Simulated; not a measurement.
`C[CH](C)[GeH3]` + `OC(F)(F)F` → `FC(F)(F)[O][GeH3]` + propane at 500 K and 1 bar (ligand exchange at a Ge–C bond).

Isolated molecules relaxed with PBE0-D4/def2-TZVP; ΔE leaves out vibrations. CCSD(T)/CBS adds triple-zeta CCSD(T) − MP2 to the extrapolated MP2 energy (def2 sets, frozen cores). For Ge outer-core shells are correlated without core-valence functions, which leaves a few kJ/mol of doubt a bond. Scalar relativity is left out up to krypton. One conformer a species, not always the lowest.

```tsv
species	CCSD(T)/CBS energy (Eh)	H − E (kJ/mol)	S (J/(mol·K))
`C[CH](C)[GeH3]`	-2196.28589	354.5	410.1
`OC(F)(F)F`	-413.21409	107.2	331.6
`FC(F)(F)[O][GeH3]`	-2490.53861	158.1	425.4
`CCC`	-118.98051	304.1	314.1
```

H − E and S are ideal-gas, rigid-rotor, harmonic terms from PBE0-D4/def2-TZVP, for one conformer and one mirror image of each species. 1 Eh = 2625.50 kJ/mol, R = 8.31446 J/(mol·K).

**Question.** By hand: ΔE, ΔH, ΔS and ΔG.

**Answer.** ΔE = (-2490.53861) + (-118.98051) − (-2196.28589) − (-413.21409) = -0.01914 Eh = -50.3 kJ/mol. Δ(H − E) = 158.1 + 304.1 − 354.5 − 107.2 = 0.5, so ΔH = -49.8 kJ/mol. ΔS = 425.4 + 314.1 − 410.1 − 331.6 = -2.2 J/(mol·K). ΔG = -49.8 − 500 × (-2.2)/1000 = -48.7 kJ/mol.

**Question.** By hand: the equilibrium constant, and the temperature at which ΔG would vanish if ΔH and ΔS stayed fixed.

**Answer.** log₁₀ K = −ΔG/(RT ln 10) = 5.1. ΔG = 0 at ΔH/ΔS = 22636 K, far beyond where these terms or the molecules hold.

The number of gas molecules stays the same, so ΔS is small and ΔH decides. A doubt of 5 kJ/mol in ΔE shifts log₁₀ K by 0.5 here. Other conformers and mirror images would add mixing entropy, several J/(mol·K) or more a flexible species. Modes under 60 cm⁻¹, often nearly free rotors, make the harmonic entropy too high. These are equilibria of isolated gas molecules and say nothing of rates. Largest T1 diagnostic: 0.012 (customary marks: 0.02 for closed shells, 0.045 for open ones).

Wall-clock times of runs on species here (6 to 14 atoms): PBE0-D4/def2-TZVP relaxation (4 runs), 12 to 56 s each; PBE0-D4/def2-TZVP vibrational analysis (4 runs), 60 s to 12 min each. They ran on 2 to 4 threads of Arm Neoverse V1 (where recorded). Some hosts were shared with other jobs. The program was a development build.
